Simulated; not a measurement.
All-electron atom: O5+ in [He] 2s1.

All-electron calculation, non-relativistic Kohn-Sham, BP86, spin-polarised, spherical densities, point nucleus; open shells are filled with parallel spins first. Program: a radial shooting solver on a logarithmic mesh with Libxc functionals.

Energy parts (eV):
total: -1747.756
kinetic: 1746.890
electron-nucleus: -3696.070
Hartree: 349.575
exchange-correlation: -148.151

Orbitals (lengths in bohr, moments of r in powers of bohr; r(max) is where P^2 peaks; r(90%) holds 90 % of the orbital's charge):
orbital,occ.,eigenvalue (eV),r(90%),r(max),<1/r>,<r>
1s up,1,-655.7870,0.354,0.1289,7.668,0.1981
1s down,1,-654.2996,0.354,0.1290,7.666,0.1980
2s up,1,-128.1859,1.36,0.7614,1.645,0.8902
2p up,0,-115.7587,1.29,0.6445,1.570,0.8036

The highest occupied level is 2s up at -128.19 eV. The spin density at the nucleus is 13.78 e/bohr^3 (1s 0.17, 2s 13.61), a Fermi contact field of 722 T. The electron density at the nucleus is 313.7 e/bohr^3. Spin moment in Bohr magnetons: 1. The density falls to 0.001 e/bohr^3 at r = 1.91 bohr. Summed over all electrons, <r^2> = 1.030 bohr^2, which gives a Langevin (diamagnetic) susceptibility term of -0.816 x 10^-6 cm^3/mol. For comparison, the ionisation energy in NIST's Atomic Spectra Database is 138.12 eV (semi-empirical). In exact Kohn-Sham theory the highest level is minus the ionisation energy, but local and semilocal functionals leave it too shallow, through self-interaction and a potential that decays too fast; potentials with the right tail come closer. Virial ratio -V/T = 2.00050.

The calculation behind this took 0.08 s of wall time on one thread (processor not recorded).
